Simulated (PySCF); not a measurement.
PBE against PBE0 for molecules with a metal or metalloid centre: HOMO–LUMO gap of the Kohn–Sham levels.

Values in eV, from PySCF. Where two bases are given, the first is that of PBE. PBE0 is a level with its own limits.

| system | basis | PBE | PBE0 | PBE − PBE0 |
|---|---|---|---|---|
| Al2(mu-OH)2(F)4 singlet | def2-TZVP | 7.03 | 9.95 | -2.93 |
| Ge(H)(OMe) singlet | def2-TZVP | 2.81 | 4.70 | -1.89 |
| N[SiH2][SiH](Cl)Cl singlet | def2-TZVP | 4.48 | 6.57 | -2.08 |
| Cl[SiH](Cl)[GeH3] singlet | def2-TZVP | 5.72 | 7.77 | -2.05 |
| Ga(OH)(SH)2 singlet | def2-TZVP | 4.63 | 6.77 | -2.14 |
| B(F)2(iPr) singlet | def2-TZVP | 6.63 | 9.08 | -2.45 |
| Ga(OH)2(NH2) singlet | def2-TZVP | 4.66 | 7.05 | -2.40 |
| Si(CCH)(F)3 singlet | def2-TZVP | 6.10 | 8.34 | -2.24 |
| Al2(mu-Br)2(F)4 singlet | def2-TZVP | 6.66 | 8.97 | -2.31 |
| Si(Me)(OMe)3 singlet | def2-SVP | 6.94 | 9.33 | -2.39 |
| Cl[SiH2]C#C[SiH2]Cl singlet | def2-TZVP | 4.80 | 6.88 | -2.08 |
| Ge(H)(NH2)2(NMe2) singlet | def2-SVP | 5.02 | 7.30 | -2.29 |
| In(Me)(OSiH3)2 singlet | def2-TZVP | 4.28 | 6.56 | -2.27 |
| B(H)(F)(Me) singlet | def2-TZVP | 5.90 | 8.49 | -2.59 |
| trisilane singlet | def2-TZVP | 5.90 | 7.77 | -1.87 |
| [OH][Al]([OH])[O][Si](F)(F)F singlet | def2-TZVP | 5.94 | 8.53 | -2.59 |
| B(NH2)(NMe2)2 singlet | def2-SVP | 5.00 | 7.20 | -2.20 |
| Al2(mu-NH2)2(Me)4 singlet | def2-SVP | 6.03 | 8.16 | -2.13 |
| Ga(OH)2(OiPr) singlet | def2-TZVP | 4.78 | 7.24 | -2.45 |
| Si(Cl)3(SeH) singlet | def2-TZVP | 4.62 | 6.72 | -2.11 |
| F[SiH](F)c1ccc([SiH2]Cl)cc1 singlet | def2-SVP | 4.56 | 6.38 | -1.83 |
| In(Et)2(Vi) singlet | def2-SVP | 3.36 | 5.21 | -1.86 |
| F[Si](F)(F)[SiH2][GeH3] singlet | def2-TZVP | 5.97 | 7.90 | -1.94 |
| [OH][Al]([OH])[O][SiH2]O[Si](Cl)(Cl)Cl singlet | def2-TZVP | 5.47 | 8.13 | -2.66 |

Question: What do these rows say about the size and sign of the difference from PBE0?

Answer: The mean difference from PBE0 is -2.24 eV (median -2.22) and the mean absolute one 2.24 eV (median 2.22); PBE lies above in 0 and below in 24 of 24 cases. It is closest for F[SiH](F)c1ccc([SiH2]Cl)cc1 singlet (-1.83), In(Et)2(Vi) singlet (-1.86), trisilane singlet (-1.87) and furthest off for Al2(mu-OH)2(F)4 singlet (-2.93), [OH][Al]([OH])[O][SiH2]O[Si](Cl)(Cl)Cl singlet (-2.66), B(H)(F)(Me) singlet (-2.59).
